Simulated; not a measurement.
CH5B2NO can be A, `B/C=N\BO`, or B, `BB(O)N=C`.

Program: an electronic-structure code. Geometries: PBE0-D4/def2-TZVP. ΔE: electronic, gas phase. CCSD(T)/CBS adds triple-zeta CCSD(T) − MP2 to the extrapolated MP2 energy (def2 sets, frozen cores). Functionals use def2-TZVPP. B3LYP here is the variant with VWN-RPA as its local correlation; programs differ in this. Each species was taken in one conformer, which may not be the lowest. Close contacts that the SMILES don't draw, and that count in the energies: N···B 1.92 Å in `B/C=N\BO`.

**Question.** Which isomer does CCSD(T)/CBS put lower? Give the gap. (Best estimate.)

**Answer.** The calculation gave: A, by 32.3 kJ/mol.

**Question.** Give E(B) − E(A) in kJ/mol with PBE-D4, B3LYP-D4, r2SCAN-D4, CCSD(T)/def2-SVP, PBE0-D4, B2PLYP, BLYP-D4. (Estimate.)

**Answer.** The program gave: PBE-D4 39.0, B3LYP-D4 25.9, r2SCAN-D4 38.8, CCSD(T)/def2-SVP 36.5, PBE0-D4 34.2, B2PLYP 30.7, BLYP-D4 28.4. None reverses the order clearly.

**Question.** Does the order hold for the free energy at 298.15 K (harmonic terms from PBE0-D4)? (An estimate is asked.)

**Answer.** Computed: Yes: G(B) − G(A) = +29.1 kJ/mol, for one conformer each.

Largest T1 diagnostic: 0.016.

From PBE to PBE0 (25 % exact exchange), in def2-TZVPP and without D4, E(B) − E(A) moves by −4.6 kJ/mol. At CCSD(T), def2-SVP lies +4.2 kJ/mol from the extrapolated value and def2-TZVPP +0.4 kJ/mol.

Wall times of runs on species here (10 atoms): BLYP-D4/def2-TZVPP single point (2 runs), 1.9 to 2.8 s each; B3LYP-D4/def2-TZVPP single point (2 runs), 3.6 to 5.5 s each; CCSD(T)/def2-SVP single point (2 runs), 4.2 to 6 s each; PBE0-D4/def2-TZVP vibrational analysis (2 runs), 1.9 to 2.8 min each. They ran on 2 threads of AMD EPYC 9B14 or Arm Neoverse V2. The hosts were shared, and the program was a development build.
